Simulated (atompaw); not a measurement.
## LDA (PW92) PAW (atompaw) dataset for I (Z = 53), scalar-relativistic all-electron reference.

atompaw 4.2.0.5 input, output lines left out:

```
I 53
LDA-PW scalarrelativistic loggrid 1500 logderivrange -3 5 201
5 5 4 0 0 0
5 0 1.75
5 1 5.25
0 0 0
c
c
c
c
v
c
c
c
v
c
c
2
2.25 1.65 1.90 1.15
y
-0.9
n
y
3.15
n
y
0.35
n
bloechl sinc
3 0.5 troulliermartins
```

All-electron outer shells of the reference configuration (LDA (PW92), scalar-relativistic, ld1.x):

```
shell  level (eV)  outermost node (bohr)  outermost maximum (bohr)
   4p     -127.68                   0.37                      0.72
   4d      -50.66                   0.35                      0.78
   5s      -17.84                   0.88                      1.70
   5p       -7.37                   0.96                      2.02
```

Does the generator finish with these settings?

No. atompaw 4.2.0.5 stopped with "atompaw: The overlap operator has at least one negative eigenvalue!": the overlap operator built from these waves and projectors is not positive definite.

Run time: the atompaw run behind this lasted 3.7 s of wall time on one thread (processor not recorded).
